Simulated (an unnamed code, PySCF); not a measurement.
Gas-phase reaction 2 R1 → P1, each structure at its B3LYP-D3(BJ)/def2-TZVP stationary point, reached from a drawn start (curvature not checked).
P1, H4O2 (SMILES O.O) (charge 0, multiplicity 1, Z-matrix in Å and degrees):
```
O
H 1 0.9636
H 1 0.9636 2 105.72
H 1 1.9311 2 109.26 3 -117.25
O 4 0.9707 1 172.57 2 58.52
H 5 0.9616 4 105.41 1 179.09
```
R1, H2O (SMILES O) (charge 0, multiplicity 1):
```json
[
 {"atom": "O", "x (Å)": "0.0000", "y (Å)": "0.0000", "z (Å)": "0.3896"},
 {"atom": "H", "x (Å)": "0.0000", "y (Å)": "0.7650", "z (Å)": "-0.1949"},
 {"atom": "H", "x (Å)": "0.0000", "y (Å)": "-0.7650", "z (Å)": "-0.1949"}
]
```

P less R. No zero-point or thermal terms. One arrangement of each flexible species, with no search for the lowest. No counterpoise correction.

Frozen-core correlation throughout.

Programs: unnamed code (Gaussian basis) for Hartree–Fock, density functionals and correlated methods; PySCF for the D3/D4 terms. Each number belongs to the level named beside it.

Task: One of these levels gives -200.4 meV for the reaction energy. Which?
A) SVWN5/def2-TZVPPD
B) SCS-MP2/aug-cc-pVQZ
C) B3LYP-D4/def2-TZVPPD

Result: B, SCS-MP2/aug-cc-pVQZ. The others give -350.9 (SVWN5/def2-TZVPPD), -222.3 (B3LYP-D4/def2-TZVPPD)

The unnamed code is a program for electronic structure.
